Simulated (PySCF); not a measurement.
Compound: C3H8Si2.
Numbering: `[CH:1]#[C:2][SiH2:3][CH2:4][SiH3:5]`

Cartesian coordinates in Å at the GFN2-xTB level; atoms count from 1:
```
atom  x, y, z in Å
C1     2.3239    1.7946    0.4547
C2     1.7988    0.7133    0.4542
Si3    0.9832   -0.9477    0.4215
C4    -0.5242   -0.8381   -0.7331
Si5   -1.9217    0.3100   -0.1540
H6     2.7829    2.7418    0.4568
H7     1.9609   -1.9213   -0.0904
H8     0.5788   -1.3039    1.7872
H9    -0.1877   -0.5096   -1.7175
H10   -0.9295   -1.8412   -0.8730
H11   -3.0245    0.2593   -1.1211
H12   -2.4162   -0.1410    1.1499
H13   -1.4290    1.6843   -0.0529
```

Theory: delta-SCF UKS SCAN, pcX-2 on the ionised atom, pcseg-1 elsewhere, spin-free X2C in PySCF 2.14.0. Vertical ΔSCF values, vacuum level as zero.

Some binding energies are withheld.

```
atom(s)               bonded to     level  binding energy (eV)
     C1   C (triple bond) and H      C 1s               290.33
     C2  C (triple bond) and Si      C 1s               290.16
     C4            2 H and 2 Si      C 1s               289.87
    Si3             2 C and 2 H     Si 1s                    ?
    Si5               C and 3 H     Si 1s                    ?
    Si3             2 C and 2 H  Si 2p3/2               106.93
    Si5               C and 3 H  Si 2p3/2                    ?
```

Fill in Si 1s for Si5.

1846.29 eV (SiH3 silicon).

Fill in Si 1s for Si3.

1846.77 eV (SiH2 silicon).

Fill in Si 2p3/2 for Si5.

106.56 eV (SiH3 silicon), with 2p1/2 at 107.18 eV. The other listed Si 2p3/2 value is that of Si3; the shift against it is -0.37 eV.

The listed C 1s values span 0.46 eV, from C4 (bonded to 2 H and 2 Si) to C1 (bonded to C (triple bond) and H). Summing the Pauling electronegativity differences to the bonded atoms, each weighted by its formal bond order, gives -2.00 for the lowest site and -0.35 for the highest; no listed site has a larger sum than the highest.

Which photon wavelength matches the Si 2p3/2 of Si5 threshold?

λ = hc/E = 12398.42 eV Å / 106.56 eV = 116.352 Å.

Spin contamination (⟨S²⟩ against 0.75 for a pure doublet) is marked for C 1s of C2 (0.85), which makes this value less certain. Spin–orbit and ligand-field terms were added within each 2p shell after the spin-free SCF. 2p1/2 minus 2p3/2 (ligand field included): Si 0.62 eV. The structure is a single GFN2-xTB conformer in the gas phase; no vibrational or solvent corrections.

Time and hardware: the PySCF run behind this (13 atoms in its input) needed 67 s (wall time) on one thread of Intel Xeon Platinum 8488C, with a peak memory of 0.62 GiB. The host was shared with other jobs, which can slow a run.
